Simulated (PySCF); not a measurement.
I2In, charge +1, quintet, geometry from GFN2-xTB of the parent state (such geometries of metal compounds can be far from the true shape) (a higher spin typed on purpose: for a closed-shell molecule this is an excited state) (core potentials on I, In); R2SCAN/def2-SVP in PySCF.

Here is a job for PySCF.
```python
from pyscf import gto, scf, dft

mol = gto.Mole()
mol.atom = '''
    In    0.00000000    0.00000000    0.00000000
    I    -0.00000000   -0.00000000   -2.71854578
    I     0.00000000    0.00000000    2.71854578
'''
mol.basis = 'def2-svp'
mol.ecp = {'I': 'def2-svp', 'In': 'def2-svp'}
mol.charge = 1
mol.spin = 4
mol.verbose = 3
mol.build()

mf = dft.UKS(mol)
mf.xc = 'r2scan'
mf.kernel()
```

Problem. Predict the main parts of the log of this PySCF run.

Solution. 
```
converged SCF energy = -785.43372678997  <S^2> = 6.0091229  2S+1 = 5.0036478
```
